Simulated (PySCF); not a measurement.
## `C[C@@H](CF)[Se@](C)=O`, C4H9FOSe

Geometry:
| atom | x (Å) | y (Å) | z (Å) |
| --- | --- | --- | --- |
| C1 | -1.604 | -1.140 | -0.336 |
| C2 | -0.540 | -0.062 | -0.238 |
| C3 | -1.023 | 1.184 | 0.477 |
| F4 | -1.927 | 1.853 | -0.312 |
| Se5 | 1.028 | -0.847 | 0.744 |
| C6 | 2.360 | 0.446 | 0.084 |
| O7 | 1.372 | -2.169 | -0.087 |
| H8 | -1.989 | -1.390 | 0.653 |
| H9 | -2.430 | -0.803 | -0.960 |
| H10 | -1.167 | -2.035 | -0.776 |
| H11 | -0.167 | 0.195 | -1.237 |
| H12 | -0.210 | 1.890 | 0.679 |
| H13 | -1.540 | 0.936 | 1.410 |
| H14 | 2.217 | 1.424 | 0.529 |
| H15 | 3.334 | 0.046 | 0.360 |
| H16 | 2.279 | 0.482 | -1.001 |

Computed with TDDFT LC-wPBE/aug-cc-pVDZ circular dichroism and optical rotation, one conformer, gas phase in PySCF. Geometry: GFN2-xTB.

The molecule is flexible and this is one conformer; a measurement averages over conformers. The calculation is non-relativistic, which matters for the atoms heavier than Zn.

**Question.** Draw the ECD and absorption spectra from the lowest 12 states, each a Gaussian of half-width 0.35 eV at 1/e height.

**Answer.** 
```
E (eV)  λ (nm)  Δε (L mol⁻¹ cm⁻¹)  ε (L mol⁻¹ cm⁻¹)
  5.15     241              -1.66               260
  5.30     234              -3.90               849
  5.45     227              -5.63              1950
  5.60     221              -4.11              3140
  5.75     216              +0.45              3560
  5.90     210              +3.99              2840
  6.05     205              +4.21              1650
  6.20     200              +3.12               927
  6.35     195              +3.18               997
  6.50     191              +4.64              1630
  6.65     186              +6.11              2430
  6.80     182              +5.87              3370
  6.95     178              +3.37              4800
  7.10     175              +0.47              6470
  7.25     171              +0.20              7400
  7.40     167              +3.41              7360
  7.55     164              +7.32              7420
  7.70     161              +8.29              8020
  7.85     158              +5.74              7930
  8.00     155              +2.04              6160
```
Δε uses R in velocity form, ε uses f in length form. Only the states computed contribute, so the short-wavelength end is incomplete.

Cost: the PySCF run behind this (16 atoms in its input) took 2.4 min on one thread of Arm Neoverse V1, with a peak memory of 1.1 GiB. The host was shared with other jobs, which can slow a run.
